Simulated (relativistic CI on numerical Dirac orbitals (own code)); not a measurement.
Radial Dirac CI calculation of No6+: levels, rates and radial parameters.

Command:

```sh
python run_levels.py task.json out
```

Input:

```
atom No  Z=102  charge=6  electrons=96
nucleus A=259  rms_radius_fm=5.8989
hamiltonian dirac-coulomb  breit=on  qed=on  c_scale=1
orbitals kli  potential=per-configuration
slater_scale 1
correlation none
mixing on
configurations
  [Rn] 5f10
  [Xe] 4f14 5d10 5f12 6s2 6p4
  [Xe] 4f14 5d10 5f11 6s2 6p5
  [Xe] 4f14 5d10 5f10 6s2 6p5 6d
  [Rn] 5f8 6d2
  [Rn] 5f9 6d
  [Rn] 5f9 7s
  [Xe] 4f14 5d10 5f11 6s2 6p4 6d
  [Rn] 5f9 7p
  [Xe] 4f14 5d10 5f12 6p6
  [Xe] 4f14 5d10 5f12 6s 6p5
  [Xe] 4f14 5d10 5f11 6s 6p6
  [Rn] 5f8 7s2
  [Xe] 4f14 5d10 5f11 6p6 7s
end
```

Hardware: one thread of Neoverse-V2, on a shared host. Rates were computed among at most 500 levels.

(1) How large is the problem, and how long does it take?

Answers

(1) 27681 determinants at the lowest M give 27681 levels; 128 SCF iterations in all; about 450 s of CPU and 2.3 GiB at the peak.
